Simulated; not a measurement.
Neutral oganesson inside a hard spherical wall (all orbitals vanish at R), configuration held at [Rn] 5f14 6d10 7s2 7p6 and not refilled when levels cross. All-electron calculation, scalar-relativistic Kohn-Sham, PBE, spin-polarised, spherical densities, point nucleus. Program: a radial shooting solver on a logarithmic mesh with Libxc functionals. Eigenvalues in eV for spin up, with the zero of energy where the potential of the charges vanishes at infinity; a dash marks a level that is unbound or too diffuse for the functional's potential to be trusted. A positive occupied level is held by the wall or, in an anion where self-interaction has pushed it up, behind a barrier. The pressure on the wall is -dE/dV.

| R (bohr) | E (hartree) | kinetic (hartree) | e(6p) | e(6d) | e(7s) | e(7p) | e(7d, empty) | e(6f, empty) | pressure (GPa) |
|---|---|---|---|---|---|---|---|---|---|
| free | -54493.0261 | 79189.868 | -111.73 | -35.951 | -28.626 | -7.089 | - | - | 0 |
| 15 | -54493.0261 | 79189.873 | -111.73 | -35.951 | -28.626 | -7.089 | 0.997 | 2.468 | < 0.0001 |
| 12 | -54493.0261 | 79189.872 | -111.73 | -35.950 | -28.625 | -7.089 | 1.298 | 3.475 | 0.000190 |
| 8 | -54493.0235 | 79189.894 | -111.60 | -35.823 | -28.506 | -6.984 | 2.662 | 6.356 | 0.131 |
| 5 | -54492.8501 | 79190.955 | -108.58 | -32.919 | -25.904 | -4.331 | 9.784 | 12.746 | 23.6 |
| 4 | -54492.2522 | 79193.987 | -103.52 | -28.182 | -21.727 | 1.089 | 20.509 | 19.603 | 174 |
| 3 | -54488.9177 | 79209.477 | -89.120 | -15.056 | -8.678 | 21.308 | 55.006 | 38.201 | 1960 |
| 2 | -54459.0186 | 79330.061 | -34.716 | 42.049 | 69.469 | 140.84 | 218.05 | 118.66 | 48500 |
| 1.5 | -54363.5354 | 79662.033 | 63.998 | 166.86 | 276.47 | 418.95 | 545.69 | 285.02 | 398000 |

Time and hardware: 9 timed runs behind this took 0.45 to 0.58 s of wall time each (median 0.55 s), on one thread (processor not recorded).
